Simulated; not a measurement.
Molecular dynamics of Cl2FH3Si2

input.yaml

```yaml
crystal:
  periodic: [false, false, false]
  atoms:
    - { symbol: Si, position_ang: [-0.023731, -0.014983, -0.018922] }
    - { symbol: F, position_ang: [-0.130862, -0.318845, 1.662432] }
    - { symbol: Si, position_ang: [2.211227, -0.00368, -0.776164] }
    - { symbol: H, position_ang: [2.799334, -1.365, -0.506153] }
    - { symbol: H, position_ang: [2.158265, 0.287612, -2.253653] }
    - { symbol: H, position_ang: [2.948853, 1.078539, -0.030073] }
    - { symbol: Cl, position_ang: [-1.008858, 1.90115, -0.355842] }
    - { symbol: Cl, position_ang: [-1.208028, -1.564793, -0.994125] }
basis:
  gaussian: { orbitals: "6-31G" }
hamiltonian:
  xc: pbe
  dispersion: d4
md:
  timestep: 0.25
  n_steps: 250
  ensemble: nve
  temperature: 2000.0
  initial_velocities: maxwell_boltzmann
  seed: 110200
```

Command:

```bash
$ dft run input.yaml --threads 1 --pin off --max-ram 2048MiB --backend cpu --events-out ev --progress --plain --runs-dir out
```

It starts from a relaxed structure.

Output, in part (step lines, the closing report, with atoms numbered from 0):

```
md step     0: t =     0.00 fs  T =  2000.0 K  F+E_penalty+E_count = -43544.22035402 eV  E_kin = 1.551120 eV  conserved = -43542.66923403 eV  (23 SCF iters)
md step     1: t =     0.25 fs  T =  1996.1 K  F+E_penalty+E_count = -43544.21733768 eV  E_kin = 1.548108 eV  conserved = -43542.66922919 eV  (25 SCF iters)
md step     2: t =     0.50 fs  T =  1984.6 K  F+E_penalty+E_count = -43544.20842050 eV  E_kin = 1.539207 eV  conserved = -43542.66921327 eV  (25 SCF iters)
md step     3: t =     0.75 fs  T =  1965.9 K  F+E_penalty+E_count = -43544.19385307 eV  E_kin = 1.524665 eV  conserved = -43542.66918841 eV  (25 SCF iters)
md step     4: t =     1.00 fs  T =  1940.4 K  F+E_penalty+E_count = -43544.17402772 eV  E_kin = 1.504872 eV  conserved = -43542.66915593 eV  (25 SCF iters)
md step     5: t =     1.25 fs  T =  1908.7 K  F+E_penalty+E_count = -43544.14945199 eV  E_kin = 1.480333 eV  conserved = -43542.66911865 eV  (25 SCF iters)
md step     6: t =     1.50 fs  T =  1871.7 K  F+E_penalty+E_count = -43544.12071609 eV  E_kin = 1.451639 eV  conserved = -43542.66907696 eV  (25 SCF iters)
md step     7: t =     1.75 fs  T =  1830.2 K  F+E_penalty+E_count = -43544.08847054 eV  E_kin = 1.419437 eV  conserved = -43542.66903380 eV  (25 SCF iters)
[... lines left out ...]
md step   247: t =    61.75 fs  T =  1497.2 K  F+E_penalty+E_count = -43543.82980056 eV  E_kin = 1.161158 eV  conserved = -43542.66864275 eV  (21 SCF iters)
md step   248: t =    62.00 fs  T =  1493.0 K  F+E_penalty+E_count = -43543.82656060 eV  E_kin = 1.157919 eV  conserved = -43542.66864210 eV  (21 SCF iters)
md step   249: t =    62.25 fs  T =  1493.2 K  F+E_penalty+E_count = -43543.82670794 eV  E_kin = 1.158045 eV  conserved = -43542.66866250 eV  (22 SCF iters)
md step   250: t =    62.50 fs  T =  1497.3 K  F+E_penalty+E_count = -43543.82991714 eV  E_kin = 1.161216 eV  conserved = -43542.66870154 eV  (25 SCF iters)
Total energy: -43543.82995706 eV, -1600.2062358538 hartree
Atom 0 at    -0.039067    -0.038358     0.031832 Å, force    -0.103665    -0.173170    -0.427024 eV/Å
Atom 1 at    -0.402430    -0.339357     1.693408 Å, force     0.379164    -0.058641    -0.387095 eV/Å
Atom 2 at     2.258530     0.031621    -0.918281 Å, force    -1.220486    -1.808123     1.404438 eV/Å
Atom 3 at     3.070456     0.709854     0.046105 Å, force     0.845967     0.676289     1.157701 eV/Å
Atom 4 at     2.758168    -1.382623    -1.097534 Å, force    -0.133965     0.112350    -0.198894 eV/Å
Atom 5 at     2.147958     0.894805    -2.024655 Å, force    -0.270332     0.973308    -1.830856 eV/Å
Atom 6 at    -0.910753     1.992494    -0.224640 Å, force     0.115363    -0.459624    -0.101171 eV/Å
Atom 7 at    -1.187914    -1.660872    -1.061408 Å, force     0.387955     0.737611     0.382901 eV/Å
Dipole moment:     0.918936     0.005962    -0.277000 e Å
```

The steps, from the saved trajectory:

```json
{"time (fs)": "0", "T (K)": "2000", "potential energy less start (eV)": "0.000", "conserved less start (meV/atom)": "0.00"}
{"time (fs)": "2", "T (K)": "1785", "potential energy less start (eV)": "0.167", "conserved less start (meV/atom)": "0.03"}
{"time (fs)": "4", "T (K)": "1392", "potential energy less start (eV)": "0.472", "conserved less start (meV/atom)": "0.06"}
{"time (fs)": "6", "T (K)": "1147", "potential energy less start (eV)": "0.662", "conserved less start (meV/atom)": "0.07"}
{"time (fs)": "8", "T (K)": "1118", "potential energy less start (eV)": "0.684", "conserved less start (meV/atom)": "0.05"}
{"time (fs)": "10", "T (K)": "1106", "potential energy less start (eV)": "0.693", "conserved less start (meV/atom)": "0.02"}
{"time (fs)": "12", "T (K)": "861", "potential energy less start (eV)": "0.884", "conserved less start (meV/atom)": "0.05"}
{"time (fs)": "14", "T (K)": "719", "potential energy less start (eV)": "0.994", "conserved less start (meV/atom)": "0.09"}
{"time (fs)": "16", "T (K)": "977", "potential energy less start (eV)": "0.793", "conserved less start (meV/atom)": "0.02"}
{"time (fs)": "18", "T (K)": "1111", "potential energy less start (eV)": "0.690", "conserved less start (meV/atom)": "0.02"}
{"time (fs)": "20", "T (K)": "1041", "potential energy less start (eV)": "0.745", "conserved less start (meV/atom)": "0.06"}
{"time (fs)": "22", "T (K)": "1073", "potential energy less start (eV)": "0.719", "conserved less start (meV/atom)": "0.07"}
{"time (fs)": "24", "T (K)": "1309", "potential energy less start (eV)": "0.536", "conserved less start (meV/atom)": "0.05"}
{"time (fs)": "26", "T (K)": "1536", "potential energy less start (eV)": "0.360", "conserved less start (meV/atom)": "0.01"}
{"time (fs)": "28", "T (K)": "1431", "potential energy less start (eV)": "0.442", "conserved less start (meV/atom)": "0.04"}
{"time (fs)": "30", "T (K)": "1279", "potential energy less start (eV)": "0.560", "conserved less start (meV/atom)": "0.09"}
{"time (fs)": "32", "T (K)": "1415", "potential energy less start (eV)": "0.454", "conserved less start (meV/atom)": "0.02"}
{"time (fs)": "34", "T (K)": "1334", "potential energy less start (eV)": "0.517", "conserved less start (meV/atom)": "0.02"}
{"time (fs)": "36", "T (K)": "1014", "potential energy less start (eV)": "0.765", "conserved less start (meV/atom)": "0.06"}
{"time (fs)": "38", "T (K)": "822", "potential energy less start (eV)": "0.914", "conserved less start (meV/atom)": "0.08"}
{"time (fs)": "40", "T (K)": "897", "potential energy less start (eV)": "0.856", "conserved less start (meV/atom)": "0.06"}
{"time (fs)": "42", "T (K)": "1058", "potential energy less start (eV)": "0.731", "conserved less start (meV/atom)": "0.02"}
{"time (fs)": "44", "T (K)": "932", "potential energy less start (eV)": "0.828", "conserved less start (meV/atom)": "0.03"}
{"time (fs)": "46", "T (K)": "678", "potential energy less start (eV)": "1.026", "conserved less start (meV/atom)": "0.09"}
{"time (fs)": "48", "T (K)": "774", "potential energy less start (eV)": "0.951", "conserved less start (meV/atom)": "0.04"}
{"time (fs)": "50", "T (K)": "854", "potential energy less start (eV)": "0.889", "conserved less start (meV/atom)": "0.03"}
{"time (fs)": "52", "T (K)": "786", "potential energy less start (eV)": "0.942", "conserved less start (meV/atom)": "0.07"}
{"time (fs)": "54", "T (K)": "850", "potential energy less start (eV)": "0.893", "conserved less start (meV/atom)": "0.08"}
{"time (fs)": "56", "T (K)": "1161", "potential energy less start (eV)": "0.651", "conserved less start (meV/atom)": "0.06"}
{"time (fs)": "58", "T (K)": "1531", "potential energy less start (eV)": "0.364", "conserved less start (meV/atom)": "0.02"}
{"time (fs)": "60", "T (K)": "1602", "potential energy less start (eV)": "0.309", "conserved less start (meV/atom)": "0.02"}
{"time (fs)": "62", "T (K)": "1493", "potential energy less start (eV)": "0.394", "conserved less start (meV/atom)": "0.07"}
```

The run went to its last step. The conserved energy stayed within 0.098 meV per atom of its start (net change 0.066 meV per atom), so the integration is sound. Over the second half the temperature averaged 0.53 of the 2000 K drawn at the start: a run that starts near a minimum puts about half its kinetic energy into the potential. A run of 0.062 ps of so small a system gives no equilibrium averages. Limits of this set-up: no polarisation functions.

The same pairs are bonded in the first frame and the last. Pairs count as bonded within 1.25 times the sum of covalent radii (0.12 Å more for H–H).

Last frame:

```xyz
8
Properties=species:S:1:pos:R:3
Si -0.039 -0.038 0.032
F -0.402 -0.339 1.693
Si 2.259 0.032 -0.918
H 3.071 0.710 0.046
H 2.758 -1.383 -1.097
H 2.148 0.895 -2.025
Cl -0.911 1.992 -0.225
Cl -1.188 -1.661 -1.061
```

Run time: 24 min on 1 thread of Arm Neoverse N1, on a shared host, peak memory 0.11 GiB.
